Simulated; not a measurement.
Reaction (substitution at a C–O bond): `CC(C)[O][Cd][O]C(C)C` + `[OH][SnH2][F]` → `CC(C)[O][SnH2][F]` + `CC(C)[O][Cd][OH]`

Program: an electronic-structure code. Geometries: PBE0-D4/def2-TZVP. ΔE: electronic, gas phase. CCSD(T)/CBS adds triple-zeta CCSD(T) − MP2 to the extrapolated MP2 energy (def2 sets, frozen cores). Functionals use def2-TZVPP. Elements past krypton have def2 core potentials. For Cd, Sn outer-core shells are correlated without core-valence functions, which leaves a few kJ/mol of doubt a bond. Each species was taken in one conformer, which may not be the lowest.

`CC(C)[O][Cd][O]C(C)C`:

Cartesian coordinates in Å:
```
C -1.390 1.822 1.508
C -0.283 1.406 2.462
C 0.955 2.266 2.283
O 0.009 0.041 2.357
Cd 0.704 -0.675 0.657
O 1.545 -1.531 -0.907
C 0.760 -1.862 -2.018
C -0.301 -2.893 -1.674
C 0.148 -0.632 -2.665
H -1.693 2.861 1.663
H -1.047 1.731 0.468
H -2.264 1.182 1.638
H -0.651 1.552 3.490
H 0.747 3.324 2.467
H 1.744 1.943 2.964
H 1.332 2.180 1.254
H 1.451 -2.318 -2.744
H -1.037 -2.464 -0.980
H -0.846 -3.229 -2.561
H 0.154 -3.763 -1.196
H 0.922 0.105 -2.887
H -0.377 -0.877 -3.592
H -0.582 -0.170 -1.986
```

`[OH][SnH2][F]`:

```xyz
6

O    -0.778    1.243   -0.386
Sn    0.027   -0.492   -0.014
F     1.923   -0.210   -0.141
H    -0.528    1.931    0.236
H    -0.220   -0.971    1.600
H    -0.425   -1.501   -1.294
```

`CC(C)[O][SnH2][F]`:

```xyz
15

C     1.368   -1.118   -0.913
C     0.295   -0.483   -0.054
C    -1.094   -0.979   -0.412
O     0.383    0.925   -0.236
Sn   -0.238    2.163    1.128
F    -2.155    1.992    1.184
H     1.357   -2.205   -0.806
H     1.197   -0.869   -1.963
H     2.355   -0.749   -0.629
H     0.499   -0.738    1.000
H    -1.165   -2.061   -0.277
H    -1.314   -0.743   -1.456
H    -1.856   -0.502    0.210
H     0.275    1.645    2.665
H     0.093    3.722    0.559
```

`CC(C)[O][Cd][OH]`:

```xyz
14

C     1.341   -1.501    0.592
C     0.458   -0.579   -0.230
C     0.910    0.867   -0.109
O    -0.864   -0.767    0.207
Cd   -2.304    0.471   -0.289
O    -3.868    1.538   -0.797
H     1.299   -1.216    1.647
H     0.993   -2.530    0.502
H     2.381   -1.453    0.257
H     0.550   -0.875   -1.289
H     1.950    0.994   -0.421
H     0.300    1.524   -0.743
H     0.817    1.204    0.928
H    -3.964    2.324   -0.255
```

| level | ΔE (eV) |
| --- | --- |
| r2SCAN | 0.09 |
| CCSD/def2-TZVPP | 0.04 |

**Question.** What does CCSD(T)/CBS give? (Estimate.)

**Answer.** Computed: 0.00 eV. The listed levels differ from it by 0.09, 0.04 eV.

Largest T1 diagnostic among the species: 0.016.

The D4 term adds +0.04 eV with B3LYP and +0.02 eV with PBE0; it sums over pairs of atoms, weighted by their polarisabilities, and B3LYP, whose exchange is more repulsive, gets the larger term. In def2-TZVPP, CCSD(T) changes the Hartree–Fock value by +0.07 eV (the triples alone add +0.02 eV) and MP2 changes it by +0.06 eV.

B3LYP here is the variant with VWN-RPA as its local correlation; programs differ in this.

CCSD(T)/CBS has its own doubt, a few kJ/mol and more with outer-core shells, so smaller differences from it don't rank the levels.

Wall-clock times of runs on species here (6 to 23 atoms): PBE0-D4/def2-TZVPP single point (4 runs), 1.6 to 9.5 s each on 2 to 4 threads, plus one NVIDIA H100 GPU for 3 of the runs; CCSD(T)/def2-TZVPP single point (4 runs), 4.6 s to 1.8 min each on one NVIDIA H100 GPU, with 2 to 4 threads; PBE0-D4/def2-TZVP relaxation (4 runs), 12 to 84 s each on 2 to 4 threads, plus one NVIDIA H100 GPU for 3 of the runs; PBE0-D4/def2-TZVP vibrational analysis (2 runs), 45 s to 2.1 min each on 2 threads, plus one NVIDIA H100 GPU for one of the runs. The processor was AMD EPYC 7R13. The hosts and some GPUs were shared, and the program was a development build.
